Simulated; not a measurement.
Compare A (`C=C(F)BC`) with its isomer B (`B/C=C(/C)F`).

Computed with an electronic-structure code on PBE0-D4/def2-TZVP structures; ΔE is electronic, products minus reactants. CBS: MP2 limit from def2 TZ/QZ plus the TZ coupled-cluster correction, frozen cores. Functionals use def2-TZVPP. B3LYP here is the variant with VWN-RPA as its local correlation; programs differ in this. Each species was taken in one conformer, which may not be the lowest.

Task: Which isomer does CCSD(T)/CBS put lower? Give the gap. (Best estimate.)

Result: the program gave: A, by 4.0 kcal/mol.

Task: Give E(B) − E(A) in kcal/mol with CCSD(T)/def2-TZVPP, B3LYP-D4, CCSD(T)/def2-SVP, PBE-D4, PBE0-D4, CCSD/def2-TZVPP, B3LYP. (Estimate.)

Result: The calculation gave: CCSD(T)/def2-TZVPP 3.6, B3LYP-D4 3.5, CCSD(T)/def2-SVP 2.1, PBE-D4 3.4, PBE0-D4 3.1, CCSD/def2-TZVPP 3.6, B3LYP 3.5. None reverses the order clearly.

Task: Does the order hold for the free energy at 298.15 K (harmonic terms from PBE0-D4)? (Estimate.)

Result: Computed: Yes: G(B) − G(A) = +4.8 kcal/mol, for one conformer each.

Largest T1 diagnostic: 0.012.

Leaving LDA and LC-ωPBE aside and taking each functional with its dispersion term where it has one, the values, not all of them listed here, spread over 1.1 kcal/mol, from PBE-QIDH to BLYP-D4. At CCSD(T), def2-SVP lies −1.9 kcal/mol from the extrapolated value and def2-TZVPP −0.4 kcal/mol.

Wall-clock times of runs on species here (11 atoms): BLYP-D4/def2-TZVPP single point (2 runs), 1 to 2.9 s each; LC-wPBE/def2-TZVPP single point (2 runs), 1.2 to 3.4 s each; CCSD(T)/def2-SVP single point (2 runs), 2.4 to 7 s each; PBE0-D4/def2-TZVP vibrational analysis (2 runs), 59 s to 3.1 min each. They ran on 4 threads of Arm Neoverse N1 or Intel Xeon 6975P-C. The hosts were shared, so the times are rough. The program was a development build.
